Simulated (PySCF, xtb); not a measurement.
Two structures of CH2AlF2+

We compare a, a singlet given by its coordinates, with b, a singlet given by its coordinates. Both are isolated ions in the gas phase, relaxed with B3LYP/6-31G*.

a (Å):

```json
{"atom": "C", "x (Å)": "0.0326", "y (Å)": "-1.7333", "z (Å)": "0.3131"}
{"atom": "Al", "x (Å)": "0.6990", "y (Å)": "-2.3990", "z (Å)": "1.9733"}
{"atom": "F", "x (Å)": "-0.9916", "y (Å)": "-2.4685", "z (Å)": "1.4563"}
{"atom": "F", "x (Å)": "1.5285", "y (Å)": "-2.8687", "z (Å)": "3.2729"}
{"atom": "H", "x (Å)": "-0.0810", "y (Å)": "-2.3568", "z (Å)": "-0.5735"}
{"atom": "H", "x (Å)": "-0.3824", "y (Å)": "-0.7314", "z (Å)": "0.2037"}
```

Close contacts (Å): C1–Al2 1.91, C1–F3 1.70, Al2–F3 1.77, Al2–F4 1.61, C1–H5 1.09, C1–H6 1.09.

b (Å):

```xyz
6

C     0.6785   -0.4118    0.4451
Al   -0.1652    0.5337   -1.1369
F    -0.9868    1.1051   -2.4068
F    -0.0701   -1.5424    0.5838
H     1.7215   -0.6436    0.2042
H     0.6036    0.2351    1.3258
```

Close contacts (Å): C1–Al2 2.03, C1–F4 1.36, Al2–F3 1.62, C1–H5 1.10, C1–H6 1.10.

Energies in hartree; the thermal terms are from GFN2-xTB frequencies at re-optimised GFN2-xTB minima (ideal gas, soft modes damped towards free rotors, one conformer each, 298.15 K, 1 atm) and include the zero-point energy:

|  | a | b |
| --- | --- | --- |
| E, CCSD(T)/def2-SVP | −479.906480 | −479.895763 |
| E, MP2/def2-SVP | −479.874197 | −479.863695 |
| E, MP2/def2-TZVPP | −480.430675 | −480.419800 |
| zero-point energy | 0.028369 | 0.028853 |
| H(298 K) − E | 0.034431 | 0.034931 |
| G(298 K) − E | 0.000307 | 0.000341 |

Q: Correct the CCSD(T) difference for the basis set by the MP2 change, then work out ΔE, ΔE₀, ΔH and ΔG for a → b in kcal/mol (1 Eh = 627.51 kcal/mol) and the equilibrium ratio [b]/[a].

A: 1. Differences b − a: CCSD(T) +0.010717, MP2 in the small set +0.010502, MP2 in the large set +0.010875 Eh.
2. ΔE = +0.010717 + (+0.010875 − (+0.010502)) = +0.011090 Eh = +6.96 kcal/mol.
3. ΔE₀ = ΔE + ΔZPE = +0.011090 + (+0.000484) Eh = +7.26 kcal/mol.
4. ΔH = ΔE + (+0.000500) Eh = +7.27 kcal/mol.
5. ΔG = ΔE + (+0.000034) Eh = +6.98 kcal/mol, so ΔS = (ΔH − ΔG)/T = +4.1 J/(mol K).
6. kT = 0.9442 mEh, so K = [b]/[a] = exp(−ΔG/kT) = exp(−11.78) ≈ 7.6 × 10^−6.

Structure a is favoured at this temperature. An error of 1 kcal/mol in ΔG would change K by a factor of 5.4. Mirror images and further conformers aren't counted.

Other levels gave ΔE = +7.2 (B3LYP/6-31G*); +7.1 (HF/def2-SVP); +6.6 (MP2/def2-SVP); +6.7 (CCSD(T)/def2-SVP) kcal/mol. The correlated steps freeze 8 core orbitals. Programs: PySCF 2.14.0, xtb 6.7.1 (Pople sets with spherical d functions).

Wall times with 6 atoms in the input: PySCF (10 runs), 0.66 to 45 s each. They ran on 2 threads of Arm Neoverse V2. The hosts were shared with other jobs, which can slow a run.
